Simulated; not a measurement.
Minus the highest occupied eigenvalue as an estimate of the ionisation energy, Pm40+ to Pm59+. The LB94 potential has the -1/r tail that LDA and GGA lack but no energy functional. Method: scalar-relativistic Kohn-Sham, LB94 model potential, spin-polarised, spherical densities, finite nucleus; open shells are filled with parallel spins first (spin-orbit coupling, left out, can overturn this in heavy ions); Fermi nuclear charge, rms radius 4.962 fm; computed with a radial shooting solver on a logarithmic mesh with Libxc functionals.

species  configuration     HOMO  -e(HOMO) (eV)  <r> (bohr)  IE, NIST (eV)    kind
Pm40+         [Ar] 3d3    3d up         2974.9       0.213           2997  theory
Pm41+         [Ar] 3d2    3d up         3081.8       0.211           3112  theory
Pm42+         [Ar] 3d1    3d up         3189.9       0.209           3219  theory
Pm43+             [Ar]       3p         3557.5       0.235           3519  theory
Pm44+     [Ne] 3s2 3p5  3p down         3654.8       0.234           3613  theory
Pm45+     [Ne] 3s2 3p4  3p down         3752.6       0.232           3718  theory
Pm46+     [Ne] 3s2 3p3    3p up         3866.4       0.231           3816  theory
Pm47+     [Ne] 3s2 3p2    3p up         3966.5       0.229           4056  theory
Pm48+     [Ne] 3s2 3p1    3p up         4067.0       0.228           4166  theory
Pm49+         [Ne] 3s2       3s         4391.8       0.233           4371  theory
Pm50+         [Ne] 3s1    3s up         4495.6       0.232           4476  theory
Pm51+             [Ne]       2p        10259.9      0.0852          10115  theory
Pm52+     [He] 2s2 2p5  2p down        10526.3      0.0846          10378  theory
Pm53+     [He] 2s2 2p4  2p down        10791.5      0.0840          10671  theory
Pm54+     [He] 2s2 2p3    2p up        11124.4      0.0833          10942  theory
Pm55+     [He] 2s2 2p2    2p up        11400.2      0.0827          11819  theory
Pm56+     [He] 2s2 2p1    2p up        11674.6      0.0821          12136  theory
Pm57+         [He] 2s2       2s        12546.1      0.0941          12532  theory
Pm58+         [He] 2s1    2s up        12807.2      0.0936        12797.3  theory
Pm59+             [He]       1s          52154      0.0230        52144.3  theory

Reference values: NIST Atomic Spectra Database (exp. = measured, semi-emp. = semi-empirical, theory = theoretical value adopted there). Open shells are spherical and high-spin; term and fine-structure splittings are not resolved. Spin-orbit splitting is averaged out at the scalar-relativistic level.

Run times: 20 timed runs behind this took 0.04 to 0.23 s of wall time each (median 0.13 s), on one thread (processor not recorded).
